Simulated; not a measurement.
Reactions of `[BH2][Al]([CH3])[CH2]C`.

Calculated with an electronic-structure code (gas phase, PBE0-D4/def2-TZVP geometries, no zero-point term in ΔE). CCSD(T)/CBS is the MP2 limit (def2-TZVPP, def2-QZVPP) plus CCSD(T) − MP2 in def2-TZVPP, frozen cores. This one scheme is used for every species. Functionals use def2-TZVPP. One conformer a species, not always the lowest.

| reaction | ωB97M-V (eV) | PBE0-D4 (eV) | MP2/CBS(def2) (eV) | PBE-D4 (eV) |
| --- | --- | --- | --- | --- |
| `[BH2][Al]([CH3])[CH2]C` + CH₄ → `[BH2][Al]([CH3])[CH3]` + `CC` | -0.10 | -0.10 | -0.09 | -0.09 |
| `[BH2][Al]([CH3])[CH2]C` + `C[SiH](N)Cl` → `BN[SiH](C)Cl` + `C[CH2][AlH][CH3]` | -1.79 | -1.71 | -1.81 | -1.70 |
| `[BH2][Al]([CH3])[CH2]C` → `[BH2][AlH][CH3]` + `C=C` | 1.41 | 1.55 | 1.49 | 1.46 |
| `[BH2][Al]([CH3])[CH2]C` + H₂O → `C[CH2][Al]([CH3])[OH]` + BH₃ | -1.83 | -1.66 | -1.88 | -1.62 |
| `[BH2][Al]([CH3])[CH2]C` + NH₃ → `[BH2][Al]([CH3])[NH2]` + `CC` | -1.16 | -1.12 | -1.19 | -1.09 |
| `[BH2][Al]([CH3])[CH2]C` + `CCC(=O)O` → `CCOC(=O)CC` + `[BH2][AlH][CH3]` | 0.58 | 0.60 | 0.65 | 0.60 |
| `[BH2][Al]([CH3])[CH2]C` + `C#C[SiH2]O` → `BO[SiH2]C#C` + `C[CH2][AlH][CH3]` | -1.81 | -1.69 | -1.82 | -1.67 |
| `[BH2][Al]([CH3])[CH2]C` + H₂ → `C[CH2][AlH][CH3]` + BH₃ | -0.52 | -0.43 | -0.50 | -0.35 |
| `[BH2][Al]([CH3])[CH2]C` + `[OH][AlH][CH2]S` → `B[O][AlH][CH2]S` + `C[CH2][AlH][CH3]` | -1.85 | -1.75 | -1.84 | -1.72 |
| `[BH2][Al]([CH3])[CH2]C` → `CC[BH][AlH][CH3]` | -0.08 | -0.11 | -0.07 | -0.12 |

Question: Give the CCSD(T)/CBS values in the same order. (Best estimate.)

Answer: The calculation gave: -0.09, -1.73, 1.36, -1.77, -1.17, 0.58, -1.74, -0.47, -1.77, -0.08 eV.

Largest T1 diagnostic: 0.014, for `CCC(=O)O`.

Wall-clock times of runs on species here (2 to 17 atoms): PBE-D4/def2-TZVPP single point (22 runs), 0.1 to 8.5 s each on 2 to 4 threads, plus one NVIDIA H100 GPU for one of the runs; PBE0-D4/def2-TZVP vibrational analysis (17 runs), 0.15 s to 2.9 min each on 2 to 4 threads, plus one NVIDIA H100 GPU for one of the runs. They ran on various AMD EPYC, Arm Neoverse and Intel Xeon processors (where recorded). Some hosts and some GPUs were shared, and the program was a development build.
